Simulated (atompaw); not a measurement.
Building the PAW (atompaw) potential for technetium (LDA (PW92), scalar-relativistic).

The input file (atompaw 4.2.0.5):

```
Tc 43
LDA-PW scalarrelativistic loggrid 1500 logderivrange -8 5 326
5 5 4 0 0 0
5 0 1
5 1 0
4 2 5
0 0 0
c
c
c
v
v
c
c
v
v
c
v
2
2.00 1.95 1.35 1.70
n
n
y
-0.65
n
custom polynom gramschmidtortho sinc
3 0.5 troulliermartins
1.35
2.00
1.85
2.00
2.00
2.00
PWSCFOUT
UPFDX 0.0125d0 UPFXMIN -7.d0 UPFZMESH 43.d0
END
```

Command:

```bash
atompaw < Tc.input > Tc.log
```

The program printed (summary file):

```
Completed calculations for Tc (AE)

 Exchange-correlation type: LDA, Perdew-Wang correlation

 Radial integration grid is logarithmic
 r0 =   2.0011262E-04 h =   8.6048428E-03   n =      1500 rmax =   8.0000000E+01

 Scalar relativistic calculation

 AEatom converged in  27 iterations
   nz     =  43.00
   delta  =       9.162343296213E-16

 All Electron Orbital energies:
  n  l      occupancy      energy
  1  0      2.0000000E+00 -1.5323068E+03
  2  0      2.0000000E+00 -2.1914836E+02
  3  0      2.0000000E+00 -3.8592073E+01
  4  0      2.0000000E+00 -5.9554725E+00
  5  0      1.0000000E+00 -8.6132405E-01
  2  1      6.0000000E+00 -1.9633757E+02
  3  1      6.0000000E+00 -3.1104499E+01
  4  1      6.0000000E+00 -3.8987789E+00
  5  1      0.0000000E+00 -5.2036585E-01
  3  2      1.0000000E+01 -1.8946690E+01
  4  2      5.0000000E+00 -1.0515059E+00

 Total energy
   Total                    :    -8561.89814544530236

 ---
 Completed calculations for Tc (SC)

 Exchange-correlation type: LDA, Perdew-Wang correlation

 Radial integration grid is logarithmic
 r0 =   2.0011262E-04 h =   8.6048428E-03   n =      1500 rmax =   8.0000000E+01

 Scalar relativistic calculation

 SCatom converged in   2 iterations
   nz     =  43.00
   delta  =       7.317645309908E-17

 Valence Electron Orbital energies:
  n  l      occupancy      energy
   4  0      2.0000000E+00 -5.9554725E+00
   5  0      1.0000000E+00 -8.6132405E-01
   4  1      6.0000000E+00 -3.8987789E+00
   5  1      0.0000000E+00 -5.2036585E-01
   4  2      5.0000000E+00 -1.0515059E+00

 Total energy
   Total                    :    -8561.89814545744048
   Valence                  :     -386.07655102582805

 PAW parameters:
       lmax =            2
         rc =    2.0118545383186186
        irc =         1072
   rc_shape =    1.9605789710652191
    rc_vloc =    1.3541661542592776
    rc_core =    1.7083829369221382
   Vloc: Norm-conserving Troullier-Martins with l= 3;e=   5.0000E-01
   Projector type: polynomial pseudization + Gram-Schmidt ortho.
   Sinc^2 compensation charge shape zeroed at   1.9606E+00

 Number of basis functions     6
 No.   n  nodes  l      Energy         Cp coeff         Occ
  1    4    3    0   -0.5955473E+01  0.1000000E+01  0.2000000E+01
  2    5    4    0   -0.8613241E+00  0.1059963E+00  0.1000000E+01
  3    4    2    1   -0.3898779E+01  0.1000000E+01  0.6000000E+01
  4    5    3    1   -0.5203658E+00  0.3938521E+00  0.0000000E+00
  5    4    1    2   -0.1051506E+01  0.1000000E+01  0.5000000E+01
  6  999    2    2   -0.6500000E+00  0.1189070E+00  0.0000000E+00

 Eigenvalues of overlap operator (in the basis of projectors):
    1        3.59918726E-01
    2        4.63315765E-01
    3        1.08106881E+00
    4        5.96900212E+00
    5        5.16066080E+02
    6        2.68302179E+03

 Orbital leakage outside PAW augmentation regions
   orb  is_core?  %out_of_sphere
   1 0    T           0.00
   2 0    T          -0.00
   3 0    T           0.00
   4 0    F           1.58
   5 0    F          85.80
   2 1    T           0.00
   3 1    T           0.00
   4 1    F           4.26
   5 1    F          93.98
   3 2    T           0.00
   4 2    F          26.95

 Summary of PAW energies
   Total valence energy     :   -386.07656770785280
   Smooth energy            :    -10.95535333458621
   One center               :   -375.12121437326658
   Smooth kinetic           :     40.15026358002550
   Vloc energy              :    -52.68383114440010
   Smooth exch-corr         :    -14.27701788943178
   One-center xc            :   -232.98463384483071
```

The run took about 2.2 s on one core of a shared server CPU.
